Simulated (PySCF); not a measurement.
Input for PySCF:
```python
from pyscf import gto, scf, dft

mol = gto.Mole()
mol.atom = '''
    F    -0.86134566   -0.63254016   -1.02874238
    C    -0.35035604   -0.00774362    0.01889747
    F    -0.84407447    1.21875581    0.05006863
    F    -0.74576507   -0.64039210    1.11088556
    Cl    1.42134135    0.03141469   -0.07666418
'''
mol.basis = '6-31g**'
mol.verbose = 4
mol.build()

mf = dft.RKS(mol)
mf.xc = 'camb3lyp'
mf.kernel()
```

What does this run give for the total energy, Mulliken (on the basis functions themselves) charges in atom order, HOMO energy?


The total energy is -797.7289 Eh. The Mulliken (on the basis functions themselves) charges in atom order is F1 -0.24, C2 0.73, F3 -0.24, F4 -0.24, Cl5 -0.01 and the HOMO energy comes out as -11.26 eV.
